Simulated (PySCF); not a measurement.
## Computed spin Hamiltonian

Compound: CH9FNSi4 (doublet state).
Structure used (GFN2-xTB), in Å, numbered top down from 1:
```xyz
16
CH9FNSi4 angstrom
F      3.6748    0.3240   -0.5019
Si     2.4613    0.8488    0.4406
Si     0.6863   -0.0673   -0.6713
C      0.1656   -1.9401   -0.6122
Si    -1.4145   -1.4374    0.3357
N     -0.8253    0.2067    0.2479
Si    -1.5924    1.6511    0.7999
H      2.5246    2.3025    0.2678
H      3.0105    0.5609    1.7740
H      0.8489   -2.5830   -0.0621
H     -0.0054   -2.4150   -1.5743
H     -2.6832   -1.6310   -0.3629
H     -1.4958   -1.9112    1.7175
H     -0.5285    2.6391    0.9988
H     -2.5591    2.1212   -0.1981
H     -2.2754    1.3396    2.0570
```

The hyperfine couplings belong to this conformer and change with its torsions.

Identity: `F[SiH2][Si]1C[SiH2]N1[SiH3]` [radical].

The calculation used UKS B3LYP, pcH-1 on C F H N Si, non-relativistic, mean-field spin-orbit, GIAO in PySCF. One conformer (not necessarily the lowest) at the GFN2-xTB geometry, without solvent, vibrations or thermal averaging. Couplings are sensitive to structure, and on GFN2-xTB geometries they can be far from those on DFT ones, by a factor of two or more for some ions and for spin on atoms past the first row. The SCF solution wasn't tested for stability.

```
g1, g2, g3                      : 2.00128, 2.00194, 2.00478
g_iso                           : 2.00267
Form of g                       : rhombic: the two nearest values differ by 19 % of g3 − g1
⟨S²⟩                            : 0.7529 (exact 0.7500)
HOMO–LUMO gap, α and β orbitals : 4.03, 4.38 eV
```

Isotropic coupling and dipolar principal values T1 to T3, in MHz; ρ(0) is the spin density at the nucleus:

```json
{"atom": "F1", "isotope": "19F", "a_iso": "-6.5", "of which spin–orbit": "0.0", "T1": "-11.1", "T2": "-5.4", "T3": "16.5", "Mulliken spin population": "0.00", "ρ(0) (bohr⁻³)": "-0.0016"}
{"atom": "Si2", "isotope": "29Si", "a_iso": "-153.0", "of which spin–orbit": "0.2", "T1": "-29.0", "T2": "12.1", "T3": "16.9", "Mulliken spin population": "0.08", "ρ(0) (bohr⁻³)": "0.1724"}
{"atom": "Si3", "isotope": "29Si", "a_iso": "-463.8", "of which spin–orbit": "0.9", "T1": "-133.5", "T2": "64.0", "T3": "69.5", "Mulliken spin population": "0.73", "ρ(0) (bohr⁻³)": "0.5229"}
{"atom": "C4", "isotope": "13C", "a_iso": "19.0", "of which spin–orbit": "0.0", "T1": "-5.2", "T2": "-4.5", "T3": "9.7", "Mulliken spin population": "0.03", "ρ(0) (bohr⁻³)": "0.0168"}
{"atom": "Si5", "isotope": "29Si", "a_iso": "-4.2", "of which spin–orbit": "0.0", "T1": "-1.7", "T2": "0.7", "T3": "1.0", "Mulliken spin population": "0.00", "ρ(0) (bohr⁻³)": "0.0048"}
{"atom": "N6", "isotope": "14N", "a_iso": "6.1", "of which spin–orbit": "0.0", "T1": "-6.6", "T2": "-6.3", "T3": "12.9", "Mulliken spin population": "0.10", "ρ(0) (bohr⁻³)": "0.0188"}
{"atom": "Si7", "isotope": "29Si", "a_iso": "4.0", "of which spin–orbit": "0.0", "T1": "-0.4", "T2": "0.0", "T3": "0.4", "Mulliken spin population": "-0.01", "ρ(0) (bohr⁻³)": "-0.0045"}
{"atom": "H8", "isotope": "1H", "a_iso": "-7.5", "of which spin–orbit": "0.0", "T1": "-2.7", "T2": "-1.1", "T3": "3.8", "Mulliken spin population": "0.00", "ρ(0) (bohr⁻³)": "-0.0017"}
{"atom": "H9", "isotope": "1H", "a_iso": "79.1", "of which spin–orbit": "0.0", "T1": "-2.6", "T2": "-0.5", "T3": "3.1", "Mulliken spin population": "0.04", "ρ(0) (bohr⁻³)": "0.0177"}
{"atom": "H10", "isotope": "1H", "a_iso": "11.7", "of which spin–orbit": "0.0", "T1": "-3.7", "T2": "0.0", "T3": "3.6", "Mulliken spin population": "0.00", "ρ(0) (bohr⁻³)": "0.0026"}
{"atom": "H11", "isotope": "1H", "a_iso": "8.3", "of which spin–orbit": "0.0", "T1": "-4.2", "T2": "-2.6", "T3": "6.7", "Mulliken spin population": "0.00", "ρ(0) (bohr⁻³)": "0.0019"}
{"atom": "H12", "isotope": "1H", "a_iso": "-2.6", "of which spin–orbit": "0.0", "T1": "-1.1", "T2": "-1.1", "T3": "2.2", "Mulliken spin population": "0.00", "ρ(0) (bohr⁻³)": "-0.0006"}
{"atom": "H13", "isotope": "1H", "a_iso": "23.3", "of which spin–orbit": "0.0", "T1": "-1.1", "T2": "-0.9", "T3": "2.0", "Mulliken spin population": "0.02", "ρ(0) (bohr⁻³)": "0.0052"}
{"atom": "H14", "isotope": "1H", "a_iso": "0.2", "of which spin–orbit": "0.0", "T1": "-1.5", "T2": "-1.3", "T3": "2.7", "Mulliken spin population": "0.00", "ρ(0) (bohr⁻³)": "0.0000"}
{"atom": "H15", "isotope": "1H", "a_iso": "6.3", "of which spin–orbit": "0.0", "T1": "-1.3", "T2": "-1.1", "T3": "2.4", "Mulliken spin population": "0.00", "ρ(0) (bohr⁻³)": "0.0014"}
{"atom": "H16", "isotope": "1H", "a_iso": "2.8", "of which spin–orbit": "0.0", "T1": "-1.1", "T2": "-1.0", "T3": "2.1", "Mulliken spin population": "0.00", "ρ(0) (bohr⁻³)": "0.0006"}
```

The largest Mulliken spin populations are on Si3 (+0.73), N6 (+0.10) and Si2 (+0.08). Si3 is the only atom above +0.15. The angles at Si3 add up to 320.1°, so it is pyramidal.

Under fast tumbling the dipolar parts average out, and these isotropic splittings remain: 2 × 1H (H8/H9, I = 1/2, 3 lines) with 1.28 mT, 2 × 1H (H12/H13, I = 1/2, 3 lines) with 0.37 mT, 2 × 1H (H10/H11, I = 1/2, 3 lines) with 0.36 mT, 1 × 19F (F1, I = 1/2, 2 lines) with 0.23 mT, 1 × 14N (N6, I = 1, 3 lines) with 0.22 mT and 3 × 1H (H14/H15/H16, I = 1/2, 4 lines) with 0.11 mT.

Nuclei that the bonding pattern makes equivalent are averaged, as if the motion that swaps them (rotation, inversion, ring flip) were fast. The three 1H nuclei of mean +3.1 MHz run from 0.2 to 6.3 MHz in the frozen geometry. The 1H value of +35.8 MHz is a mean of couplings from -7.5 to 79.1 MHz in this one geometry, not an average over conformers. The 1H value of +10.4 MHz is a mean of couplings from -2.6 to 23.3 MHz in this one geometry, not an average over conformers.

The 13C coupling of C4 (19.0 MHz) shows only in satellite lines or after enrichment, since that isotope makes up about 1.07 % of natural carbon.

The 29Si coupling of Si3 (-463.8 MHz) shows only in satellite lines or after enrichment, since that isotope makes up about 4.7 % of natural silicon.

Hardware: Arm Neoverse V2, one thread, no GPU, shared host with 96 logical CPUs at a one-minute load of 52. Cost: 2.2 min (with the writing of density and orbital grids), 1.1 GiB resident at most.
